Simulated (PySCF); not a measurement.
**Distorted geometries of Gd(P5)(CH3)2**

Gd(P5)(CH3)2 (singlet in the valence; each metal's 4f electrons, 7 of them, lie in its core potential, out of spins and levels). PySCF 2.14.0, RKS TPSS, Gd lcecp-1-SVP with ECP53, P def2-SVP, C def2-SVP, H def2-SVP; non-relativistic Hamiltonian with scalar-relativistic core potentials where named; density fitting; no spin-orbit coupling. Relaxed geometry:

```xyz
14

Gd   -0.0143   -0.6877   -1.1368
P    -0.0205    1.7213    0.9257
P    -1.7637    0.5170    1.2001
P    -1.0932   -1.4716    1.6549
P     1.0477   -1.4740    1.6545
P     1.7216    0.5143    1.2031
C     1.9459   -0.0441   -2.3664
H     1.5800    0.2625   -3.3743
H     2.6259    0.7531   -2.0150
H     2.5729   -0.9556   -2.5070
C    -1.9186    0.1298   -2.3470
H    -1.7411   -0.2280   -3.3903
H    -2.9228   -0.2245   -2.0415
H    -1.9668    1.2368   -2.3987
```

Task: Order these distorted geometries by energy above the relaxed one, lowest first.
A.
```xyz
14

Gd   -0.0575   -0.8353   -1.1178
P     0.0665    1.7896    0.8423
P    -1.7496    0.4594    1.1867
P    -1.1363   -1.4505    1.6053
P     1.0236   -1.4960    1.6592
P     1.7794    0.5640    1.1959
C     1.9410   -0.0937   -2.1947
H     1.5900    0.4438   -3.2699
H     2.5577    0.8291   -2.1186
H     2.5936   -1.0091   -2.5033
C    -1.7932    0.0453   -2.3514
H    -1.8316   -0.3045   -3.3138
H    -2.8472   -0.1890   -2.1664
H    -2.0832    1.2962   -2.3920
```
B.
```xyz
14

Gd    0.0797   -0.7483   -1.1526
P     0.0296    1.7745    0.8634
P    -1.8008    0.4752    1.2084
P    -1.0251   -1.5596    1.6221
P     1.1246   -1.4808    1.6049
P     1.7175    0.6143    1.2480
C     1.9731    0.0436   -2.3624
H     1.5047    0.2882   -3.2634
H     2.5700    0.7844   -2.0918
H     2.4408   -0.9453   -2.6314
C    -1.8992    0.0796   -2.3480
H    -1.7582   -0.3629   -3.2939
H    -2.9324   -0.2115   -1.9488
H    -1.9713    1.2980   -2.3929
```
C.
```xyz
14

Gd    0.1482   -0.5110   -1.2468
P     0.2028    1.8147    0.9257
P    -1.9648    0.3971    1.0215
P    -1.3639   -1.3983    1.7313
P     1.0873   -1.3513    1.7481
P     1.7639    0.3983    1.1722
C     1.8005   -0.1513   -2.2108
H     1.3900    0.1400   -3.2736
H     2.8208    1.0330   -1.8654
H     2.5458   -1.1990   -2.5603
C    -1.8549    0.0284   -2.5066
H    -1.6781   -0.3233   -3.5714
H    -2.7526    0.0376   -1.9713
H    -2.0920    1.1346   -2.3312
```

Result: B (0.93 eV), A (1.66 eV), C (6.05 eV).

Task: Which forces (eV/Å) act in the one that lies 0.93 eV up?

Result: 
```
Gd  -0.46  0.36  0.25
P   -1.41 -0.65  0.33
P    1.26 -0.23 -0.29
P   -0.09  1.00 -0.21
P   -0.04  0.51  0.03
P    0.37 -0.80 -0.11
C   -2.69 -4.85  0.25
H   -1.34  0.96 -2.23
H    3.57  3.45  1.40
H    0.50  0.44  0.50
C   -1.21  2.86  2.89
H    0.14 -0.53 -2.16
H    1.01  0.09 -0.39
H    0.38 -2.61 -0.26
```
Forces carry noise of the integration grid, about 0.01 to 0.03 eV/Å.

No frequency check is given that shows the relaxed geometry to be a minimum. An lcecp potential fixes the number of 4f electrons, so in runs with it no electron can move into or out of that shell.

Timing: 4 timed runs behind this (inputs of 14 atoms) needed 16 s to 9.2 min of wall time each, on 4 threads of Arm Neoverse V1. The hosts were shared, so the times are rough.
